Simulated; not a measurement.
Bh2+, 105 electrons, occupied as [Hg] 5f14 6p5.75 6d4 7s1.25 (fractional occupations, a model configuration). Calculated with a radial shooting solver on a logarithmic mesh with Libxc functionals: scalar-relativistic Kohn-Sham, PBE, spin-polarised, spherical densities, finite nucleus; open shells are filled with parallel spins first (spin-orbit coupling, left out, can overturn this in heavy ions); Fermi nuclear charge, rms radius 5.97 fm (estimated from 0.836 A^(1/3) + 0.57 fm).

Normalised radial functions P(r) = r R(r), r in bohr:

r           7p up
0.00143    0.0029
0.001679   0.0037
0.00197    0.0047
0.002312   0.0060
0.002713   0.0076
0.003183   0.0096
0.003736   0.0121
0.004384   0.0152
0.005145   0.0190
0.005989   0.0233
0.007029   0.0286
0.008248   0.0349
0.009679   0.0420
0.01136    0.0497
0.01333    0.0578
0.01564    0.0655
0.01836    0.0720
0.02154    0.0759
0.02528    0.0756
0.02967    0.0692
0.03454    0.0561
0.04053    0.0339
0.04756    0.0035
0.05581   -0.0322
0.06549   -0.0677
0.07686   -0.0946
0.09019   -0.1030
0.1058    -0.0851
0.1242    -0.0386
0.1458     0.0282
0.1697     0.0929
0.1991     0.1369
0.2337     0.1323
0.2742     0.0699
0.3218    -0.0343
0.3777    -0.1405
0.4432    -0.1994
0.5201    -0.1752
0.6103    -0.0660
0.7162     0.0918
0.8405     0.2396
0.9785     0.3194
1.148      0.3066
1.347      0.1910
1.581     -0.0025
1.856     -0.2298
2.178     -0.4396
2.555     -0.5858
2.999     -0.6399
3.519     -0.6016
4.13      -0.4951
4.808     -0.3615
5.642     -0.2224
6.621     -0.1147
7.77      -0.0488
9.118     -0.0167
10.7      -0.0045

7p up (empty): eigenvalue -14.383 eV, 5 radial nodes at r = 0.0484, 0.137, 0.306, 0.654, 1.58 bohr, <r> = 3.39 bohr, 90 % of the charge inside 4.86 bohr.

Time and hardware: the calculation behind this needed 0.4 s (wall time) on one thread (processor not recorded).
